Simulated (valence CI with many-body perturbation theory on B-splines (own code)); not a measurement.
Ra54+: key properties

Level of theory: valence CI with perturbative core correlation (CI+MBPT): six valence electrons over a frozen Dirac-Fock core [Ar] 3d10, radial functions for each j: 9 s, 9 p, 8 d, 6 f, 3 g, 1 h, with the one-electron correlation potential Σ1, the two-electron term Σ2, the three-electron term Σ3, Breit, model QED; selected CI, second order for the rest, scaled by the run's own slope (own B-spline code, finite nucleus).

The last digits are not significant, and no measured levels were compared; by estimate large intervals hold to a few tenths of a per cent, small ones and those within an open d or f shell to about a per cent. Among the levels kept, up to 640 cm⁻¹ of a level comes from second order outside the variational space, and about a tenth of that is noise between levels of different J, which matters for small intervals.

Levels are named by their leading jj configuration (3d3/2^4 stands for four electrons in 3d with j = 3/2), which in mixed levels can hold well under half, so a name can repeat and another be missing.

Rates and lifetimes use the calculated energies. Strong lines usually hold to 10 to 20 %, long lifetimes can be off by a factor of two.

Q: What is the ground level?

A: (4s^2 4p1/2^2 4p3/2^2) J=2, composition 68 % 4s2 4p4 3P + 32 % 4s2 4p4 1D, g = 1.334.

Q: Name the longest-lived excited levels whose lifetime is computed, and their main decay.

A: (4s^2 4p1/2^2 4p3/2 4d3/2) J=0 at 1680.7 × 10³ cm⁻¹ lives 404 ms, mostly by M2 to (4s^2 4p1/2^2 4p3/2^2) J=2; (4s^2 4p1/2^2 4p3/2^2) J=0 at 92.30 × 10³ cm⁻¹ lives 121 ms, mostly by E2 to (4s^2 4p1/2^2 4p3/2^2) J=2; (4s^2 4p1/2^2 4p3/2 4d5/2) J=4 at 2068.7 × 10³ cm⁻¹ lives 1.54 μs, mostly by M1 to (4s^2 4p1/2^2 4p3/2 4d3/2) J=3.

Q: What is the ionisation energy?

A: 3300.6 eV; NIST lists 3298 ± 5 eV (theoretical).

Q: What are the static dipole polarisabilities of the lowest levels?

A: (4s^2 4p1/2^2 4p3/2^2) J=2 0.0156; (4s^2 4p1/2^2 4p3/2^2) J=0 0.0156 bohr³, of which the core gives 0.000871.

Q: How well does LS coupling describe the low levels?

A: Among the lowest 20 levels the leading LS term, summed over configurations, holds 52 % on average. For single configurations the figures are 52 % in LS and 97 % in jj coupling. Terms mix most in the J = 3 level at 1691.9 × 10³ cm⁻¹, where the leading one holds 28 %.

Q: Among levels below 4161.0 × 10³ cm⁻¹, which E1 lines absorb most strongly from the ground level?

A: to (4s^2 4p1/2 4p3/2^2 4d3/2) J=3 at 2.670 nm, f = 0.719; to (4s^2 4p1/2 4p3/2^2 4d3/2) J=2 at 2.660 nm, f = 0.586; to (4s^2 4p1/2^2 4p3/2 4d5/2) J=3 at 4.514 nm, f = 0.455.

Q: Where does the other parity begin?

A: At (4s^2 4p1/2^2 4p3/2 4d3/2) J=2, 1649.6 × 10³ cm⁻¹.

Cost: the run behind this took 15 min of wall time on one thread of Intel Xeon at 2.3 GHz. The host was shared with other jobs, which can slow a run.
